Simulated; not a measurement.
Polarisability of the astatine ion At+, [Hg] 6p4, at imaginary frequency. Method: non-relativistic Kohn-Sham, LDA (Slater exchange, Perdew-Wang correlation), spin-polarised, spherical densities, point nucleus; open shells are filled with parallel spins first (spin-orbit coupling, left out, can overturn this in heavy ions); relativity is left out, which matters for an element this heavy; computed with a radial shooting solver on a logarithmic mesh with Libxc functionals. Response by self-consistent Sternheimer equations with the Hartree and adiabatic LDA kernel.

w (hartree),alpha1(iw) (bohr^3)
0.00266,25.90
0.0143,25.88
0.0360,25.75
0.0697,25.34
0.118,24.37
0.186,22.45
0.280,19.34
0.413,15.21
0.605,10.81
0.892,7.025
1.35,4.253
2.12,2.399
3.59,1.181
6.94,0.4416
17.5,0.1046

Static values: alpha1 = 25.90 bohr^3 (3.838 angstrom^3; uncoupled 44.55). C6 = 264.4, triple-dipole C9 = 4865 atomic units. One-pole (London) frequency 4 C6 / (3 alpha1^2) = 0.526 hartree, against 0.516 for minus the highest occupied eigenvalue. The dipole shielding factor is 0.988, as the force sum rule N/Z = 0.988 demands.

The calculation behind this needed 3.7 s of wall time on one thread (processor not recorded).
